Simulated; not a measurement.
Reactions of CH8GeSSi, SMILES `[SiH3]S[CH2][GeH3]`.

Gas-phase electronic energies from the program, PBE0-D4/def2-TZVP geometries. CBS: MP2 limit from def2 TZ/QZ plus the TZ coupled-cluster correction, frozen cores. This one scheme is used for every species. No spin–orbit coupling; open shells (•) take unrestricted orbitals. Elements past krypton have def2 core potentials. For Ge, In, Mg outer-core shells are correlated without core-valence functions, which leaves a few kJ/mol of doubt a bond. Scalar relativity is left out up to krypton. Each species was taken in one conformer, which may not be the lowest.

Task: Order these by ΔE at CCSD(T)/CBS, lowest first. (Best estimate.)
A. `[SiH3]S[CH2][GeH3]` + H₂ → `CS[SiH3]` + GeH₄
B. `[SiH3]S[CH2][GeH3]` → `S[CH2][GeH3]` + `[SiH2]`
C. `[SiH3]S[CH2][GeH3]` → `[CH2][GeH3]`• + `[SiH3][S]`•
D. `[SiH3]S[CH2][GeH3]` + `OB(O)O` → `OB(O)[O][GeH3]` + `CS[SiH3]`
E. `[SiH3]S[CH2][GeH3]` + `[OH][InH2]` → `[SiH3][O][InH2]` + `S[CH2][GeH3]`
F. `[SiH3]S[CH2][GeH3]` + `[OH][Mg][N]([SiH3])[SiH3]` → `[SiH3][O][Mg][N]([SiH3])[SiH3]` + `S[CH2][GeH3]`
G. `[SiH3]S[CH2][GeH3]` + `N[SiH](O)F` → `O[SiH](F)[NH][GeH3]` + `CS[SiH3]`

Result: F (-68.4 kJ/mol), E (-50.9 kJ/mol), D (-41.2 kJ/mol), A (-33.0 kJ/mol), G (-22.0 kJ/mol), B (+292.1 kJ/mol), C (+323.6 kJ/mol).

Largest T1 diagnostic: 0.017, for `[OH][InH2]`.

Wall-clock times of runs on species here: PBE0-D4/def2-TZVP vibrational analysis (15 runs), 0.15 s to 3.5 min each. They ran on 2 to 4 threads of various AMD EPYC, Arm Neoverse and Intel Xeon processors (where recorded), plus one NVIDIA H100 GPU for 2 of the runs. Some shared hosts and GPUs; development build.
